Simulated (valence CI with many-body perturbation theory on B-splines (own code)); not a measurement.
Values are calculated unless marked as measured or tabulated.
## Hyperfine factors and g values of Mc¹⁰¹⁺

Method: valence CI with perturbative core correlation (CI+MBPT): four valence electrons over a frozen Dirac-Fock core [Ne], a basis of 11 s, 11 p, 9 d, 7 f, 5 g, 2 h, 1 i functions for each j, with the one-electron correlation potential Σ1 (screened to all orders), the two-electron term Σ2, the three-electron term Σ3, Breit, model QED; selected single and double excitations, second order for the rest (own B-spline code, finite nucleus).

No measured spectrum was set against this ion. As an estimate, large intervals hold to a few tenths of a per cent, small ones and those within an open d or f shell to about a per cent. The start configuration was taken from a lighter ion of the sequence.

A/g_I is the dipole constant over the nuclear g factor μ/I (μ in nuclear magnetons, uniformly magnetised nucleus), B/Q the quadrupole constant per barn. Both hold the static response of the core; the bare values leave it out. Large factors of s and p1/2 electrons are usually good to 5 to 10 %; those of open d and f shells near neutrality can be off by tens of per cent, and small factors of p3/2, d and f electrons come from cancelling terms and can be off by a factor of two or in sign, in half-filled shells by more. B is blank for J = 1/2, where it vanishes, and for nearly pure S terms. Energies count from the lowest level. Levels with J = 0 are left out.

Levels are named by their leading jj configuration (3d3/2^4 stands for four electrons in 3d with j = 3/2), which in mixed levels can hold well under half, so a name can repeat and another be missing. Letters in brackets count levels of one name in rising energy.

```tsv
Level	E (× 10³ cm⁻¹)	g	A/g_I (MHz)	A/g_I bare	B/Q (MHz/b)	B/Q bare
(3s^2 3p1/2 3p3/2) J=1	28106	1.469	-8350000	-8230000	1240000	1230000
(3s^2 3p1/2 3p3/2) J=2	28208	1.127	1.04e+07	1.03e+07	2430000	2410000
(3s 3p1/2^2 3p3/2) J=2	30796	1.453	2.14e+07	2.10e+07	2410000	2380000
(3s 3p1/2^2 3p3/2) J=1	31108	1.040	-1.69e+07	-1.66e+07	1050000	1040000
(3s^2 3p1/2 3d3/2) J=2	31212	0.737	1.03e+07	1.02e+07	533000	541000
(3s^2 3p1/2 3d3/2) J=1	31994	0.887	-1.17e+07	-1.15e+07	496000	496000
(3s 3p1/2^2 3d3/2) J=1	33985	0.459	-2.01e+07	-1.98e+07	230000	235000
(3s 3p1/2^2 3d3/2) J=2	34104	1.068	2.12e+07	2.09e+07	458000	466000
(3s^2 3p1/2 3d5/2) J=2	36467	1.259	-6100000	-6000000	344000	343000
(3s^2 3p1/2 3d5/2) J=3	36510	1.074	6600000	6520000	394000	393000
(3s 3p1/2^2 3d5/2) J=3	39167	1.301	1.41e+07	1.39e+07	383000	383000
(3s 3p1/2^2 3d5/2) J=2	39395	1.028	-1.37e+07	-1.34e+07	315000	315000
(3s^2 3p3/2^2) J=2	56482	1.296	1070000	1060000	57500	56900
(3s 3p1/2 3p3/2^2) J=2 [a]	58732	1.492	1.01e+07	9880000	154000	152000
(3s 3p1/2 3p3/2^2) J=3	59012	1.283	2.03e+07	2.00e+07	103000	102000
(3s 3p1/2 3p3/2^2) J=2 [b]	59310	1.094	3540000	3500000	-21600	-21000
(3s 3p1/2 3p3/2^2) J=1 [a]	59357	1.225	1.08e+07	1.06e+07	-1540000	-1530000
(3s 3p1/2 3p3/2^2) J=1 [b]	59559	1.294	2.01e+07	1.98e+07	1470000	1460000
(3s^2 3p3/2 3d3/2) J=3	59907	1.042	1520000	1520000	2850000	2830000
(3s^2 3p3/2 3d3/2) J=1	60075	1.105	1940000	1930000	-1280000	-1270000
(3s^2 3p3/2 3d3/2) J=2	60083	1.030	-663000	-625000	-84500	-83700
(3s 3p1/2 3p3/2 3d3/2) J=2 [a]	61681	1.067	3860000	3810000	-143000	-142000
(3s 3p1/2 3p3/2 3d3/2) J=1 [a]	61782	1.058	6230000	6150000	-1120000	-1120000
(3s 3p1/2 3p3/2 3d3/2) J=3 [a]	61862	1.080	1.24e+07	1.22e+07	1130000	1130000
(3p1/2^2 3p3/2^2) J=2	62101	1.236	1.03e+07	1.02e+07	-129000	-131000
(3s 3p1/2 3p3/2 3d3/2) J=4	62108	1.100	1.58e+07	1.56e+07	2800000	2790000
(3s 3p1/2 3p3/2 3d3/2) J=2 [b]	62297	0.891	1.19e+07	1.17e+07	-963000	-951000
(3s 3p1/2 3p3/2 3d3/2) J=3 [b]	62437	1.010	7530000	7430000	1560000	1560000
(3s 3p1/2 3p3/2 3d3/2) J=1 [b]	62528	0.898	3.05e+07	3.01e+07	594000	593000
(3s 3p1/2 3p3/2 3d3/2) J=3 [c]	62552	1.117	7530000	7420000	2490000	2480000
(3s 3p1/2 3p3/2 3d3/2) J=1 [c]	62573	1.440	3.23e+07	3.18e+07	793000	787000
(3s 3p1/2 3p3/2 3d3/2) J=2 [c]	62646	1.226	4040000	3990000	1430000	1410000
(3s 3p1/2 3p3/2 3d3/2) J=2 [d]	62955	0.985	-3520000	-3440000	307000	310000
(3s 3p1/2 3p3/2 3d3/2) J=1 [d]	63016	0.996	-5730000	-5620000	-951000	-946000
```

Time and hardware: the run behind this took 3.2 min of wall time on one thread of Arm Neoverse V2. The host was shared, so the time is rough.
